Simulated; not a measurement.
Computed with an electronic-structure code on PBE0-D4/def2-TZVP structures; ΔE is electronic, products minus reactants. CCSD(T)/CBS is the MP2 limit (def2-TZVPP, def2-QZVPP) plus CCSD(T) − MP2 in def2-TZVPP, frozen cores. Functionals use def2-TZVPP. B3LYP here is the variant with VWN-RPA as its local correlation; programs differ in this. Each species was taken in one conformer, which may not be the lowest. Close contacts that the SMILES don't draw, and that count in the energies: Cl···Al 2.57 Å in `O[Si](F)([AlH2])CCl`.

Reaction (formal exchange of groups at a C–C bond): `C[SiH2]CCCl` + `O[SiH](F)[AlH2]` → `O[Si](F)([AlH2])CCl` + `C[SiH2]C`

Q: Is it downhill or uphill in electronic energy at CCSD(T)/CBS, and by how much? (Estimate.)

A: The calculation gave: Downhill: ΔE = -63.6 kJ/mol.

Q: What do these levels give: PBE-D4, PBE0-D4, B3LYP-D4, ωB97M-V, PBE, r2SCAN, CCSD/def2-TZVPP, CCSD(T)/def2-TZVPP, HF/def2-QZVPP, MP2/def2-QZVPP, HF/CBS(def2), MP2/CBS(def2)? (Estimate.)

A: the program gave: PBE-D4 -69.6, PBE0-D4 -67.9, B3LYP-D4 -62.2, ωB97M-V -70.8, PBE -67.0, r2SCAN -71.7, CCSD/def2-TZVPP -57.9, CCSD(T)/def2-TZVPP -61.5, HF/def2-QZVPP -43.4, MP2/def2-QZVPP -63.6, HF/CBS(def2) -43.4, MP2/CBS(def2) -64.6 kJ/mol.

Largest T1 diagnostic among the species: 0.012.

The D4 term adds −4.6 kJ/mol with B3LYP and −2.2 kJ/mol with PBE0; it sums over pairs of atoms, weighted by their polarisabilities, and B3LYP, whose exchange is more repulsive, gets the larger term. In def2-TZVPP, CCSD(T) changes the Hartree–Fock value by −17.8 kJ/mol (the triples alone add −3.6 kJ/mol) and MP2 changes it by −18.8 kJ/mol.

Wall-clock times of runs on species here (8 to 14 atoms): PBE-D4/def2-TZVPP single point (4 runs), 2.1 to 4.1 s each; B97M-V/def2-TZVPP single point (3 runs), 7 to 8.5 s each; MP2/def2-QZVPP single point (4 runs), 14 to 38 s each; CCSD(T)/def2-TZVPP single point (4 runs), 37 s to 11 min each. They ran on 2 to 4 threads of Arm Neoverse V1 or Arm Neoverse V2 (where recorded). Some hosts were shared, and the program was a development build.
